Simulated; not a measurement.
Species: Es. Configuration: [Rn] 5f11 7s2 (the NIST ground configuration). All-electron calculation, non-relativistic Kohn-Sham, LB94 model potential, spin-polarised, spherical densities, point nucleus; open shells are filled with parallel spins first (spin-orbit coupling, left out, can overturn this in heavy ions); relativity is left out, which matters for an element this heavy. Program: a radial shooting solver on a logarithmic mesh with Libxc functionals.

Radial electron density D(r) = 4 pi r^2 rho(r):

r (bohr),D(r) (e/bohr),spin D(r)
0.001349,12.30,0.00000409
0.001858,21.10,0.00000704
0.002579,35.25,0.0000119
0.003581,55.77,0.0000192
0.004931,81.17,0.0000293
0.006845,107.9,0.0000436
0.009427,125.8,0.0000651
0.01309,128.0,0.000104
0.01817,120.7,0.000164
0.02502,129.6,0.000186
0.03473,165.7,0.000150
0.04782,186.9,0.00234
0.06639,167.2,0.0245
0.09216,170.1,0.135
0.1269,182.1,0.445
0.1762,134.9,0.885
0.2426,136.6,0.805
0.3368,115.3,0.0699
0.4676,52.26,0.580
0.6439,50.57,2.65
0.8939,33.45,3.34
1.231,16.34,2.04
1.709,8.412,0.658
2.372,2.743,0.0969
3.267,0.8992,0.00909
4.535,0.5007,-0.00261
6.245,0.1799,-0.00460
8.669,0.02301,-0.00119
12.03,0.0007332,-0.0000620

D(r) has 5 maxima, at r = 0.0115, 0.0471, 0.117, 0.269, 0.639 bohr, and minima at 0.0194, 0.0767, 0.202, 0.527 bohr, inside which lie 1.91, 11.39, 31.36, 62.41 electrons.

The run behind this took 5.6 s of wall time on one thread (processor not recorded).
